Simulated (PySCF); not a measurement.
Stepwise substitution at one centre (In F-N(CH3)2). All species are isolated molecules in the gas phase. One relaxed conformer stands for each flexible species; it need not be the lowest. Strings in code marks are SMILES.

Computed with PBE-D3(BJ)/def2-TZVP // CAM-B3LYP-D3(BJ)/def2-SVP (PySCF). All candidates: neutral, multiplicity 1. Excitations are Tamm–Dancoff values on a coarser integration grid. The basis has no diffuse functions, so Rydberg states are missing or too high.

```yaml
S1 excitation (TDA): 2.55 eV
HOMO: -5.52 eV
HOMO–LUMO gap: 2.34 eV
```

**Question.** Identify which member has these values.
(A) `C[N](C)[In]([F])[N](C)C` (C–N–In–F torsion 180°, F–In–N–C torsion 180°)
(B) `[F][In]([F])[F]`
(C) `C[N](C)[In]([F])[F]` (C–N–In–F torsion 180°)
(D) `C[N](C)[In]([N](C)C)[N](C)C`

**Answer.** C, `C[N](C)[In]([F])[F]` (C–N–In–F torsion 180°). The others give `[F][In]([F])[F]`: 5.01 eV, -9.18 eV, 4.74 eV; `C[N](C)[In]([F])[N](C)C` (C–N–In–F torsion 180°, F–In–N–C torsion 180°): 2.71 eV, -4.73 eV, 2.55 eV; `C[N](C)[In]([N](C)C)[N](C)C`: 2.96 eV, -4.38 eV, 2.82 eV
